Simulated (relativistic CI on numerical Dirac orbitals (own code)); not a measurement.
## Og⁹⁰⁺: sensitivity of the levels to the model

Base calculation: Dirac-Coulomb-Breit CI, orbitals from a KLI potential per configuration, model QED (radiative potential, 1s self-energy scaled to tabulated hydrogen-like ionisation energies up to Z = 110 and extrapolated), unscaled Slater integrals.

Configurations in the expansion (outside the closed core [Ne]): 3s²3p⁶3d¹⁰, 3s²3p⁶3d⁹4s, 3s²3p⁶3d⁹4p, 3s²3p⁶3d⁹4d, 3s²3p⁶3d⁸4s², 3s²3p⁵3d¹⁰4s, 3s²3p⁶3d⁹4f, 3s²3p⁶3d⁸4s4p, 3s²3p⁵3d¹⁰4p, 3s²3p⁶3d⁸4s4d, 3s²3p⁶3d⁸4p², 3s²3p⁶3d⁹5s, 3s²3p⁵3d⁹4s², 3s²3p⁵3d¹⁰4d, 3s²3p⁶3d⁹5p, 3s²3p⁶3d⁸4p4d, 3s²3p⁵3d¹⁰4f, 3s²3p⁵3d⁹4s4p, 3s²3p⁶3d⁹5d, 3s²3p⁶3d⁹5f, 3s²3p⁶3d⁹5g, 3s²3p⁶3d⁸4d², 3s3p⁶3d¹⁰4s, 3s²3p⁵3d⁹4s4d, 3s²3p⁵3d⁹4p², 3s²3p⁴3d¹⁰4s², 3s²3p⁶3d⁹6s, 3s²3p⁶3d⁹6p, 3s3p⁶3d⁹4s², 3s²3p⁵3d¹⁰5s, 3s²3p⁵3d⁹4p4d, 3s3p⁶3d¹⁰4p, 3s²3p⁶3d⁹6d, 3s²3p⁴3d¹⁰4s4p, 3s²3p⁵3d¹⁰5p, 3s²3p⁵3d⁹4d². Levels of other configurations are missing.

Variants: (1) QED terms removed. Shifts of the energy above 3s²3p⁶3d¹⁰ ¹S0, in eV, for the lowest level and the first level of each name with at least 55 % of one term (blank where a level changes its place among those of its configuration and J or its character, or is not in the variant):

| Level | Base | Δ(1) |
| --- | --- | --- |
| 3s²3p⁶3d¹⁰ ¹S0 | 0.00 | 0.00 |
| 3s²3p⁶3d⁹4s ³D3 | 4234.35 | -10.04 |
| 3s²3p⁶3d⁹4s ¹D2 | 4238.97 | -10.04 |
| 3s²3p⁶3d⁹4s ³D1 | 4840.43 | -11.10 |
| 3s²3p⁶3d⁹4s ³D2 | 4842.58 | -11.10 |
| 3s²3p⁶3d⁹4p ³F°2 | 5053.25 | -4.20 |
| 3s²3p⁵3d¹⁰4s ³P°2 | 5573.29 | -3.62 |
| 3s²3p⁵3d¹⁰4s ¹P°1 | 5580.62 | -3.61 |
| 3s²3p⁶3d⁹4p ³F°4 | 5814.77 | -2.75 |
| 3s²3p⁶3d⁹4p ¹P°1 | 5824.22 | -2.77 |
| 3s²3p⁶3d⁹4p ³D°3 | 5825.08 | -2.75 |
| 3s²3p⁶3d⁹4d ¹P1 | 6342.12 | -0.31 |
| 3s²3p⁶3d⁹4d ³G5 | 6344.79 | -0.32 |
| 3s²3p⁶3d⁹4d ³D3 | 6353.60 | -0.32 |

At this charge energies of transitions that change n are usually good to better than 1 %, and those within a shell (Δn = 0) to a few per cent.

Ionisation energy from the two ground configurations alone: base 13970.5 eV.

LS names give the leading component of a level, which can be under half, so a name can repeat, a term be missing and a line seem to break the LS rules.

Of two timed runs behind this, the shorter took 1.5 s of wall time and the longer 3.2 s, on one thread (processor not recorded).
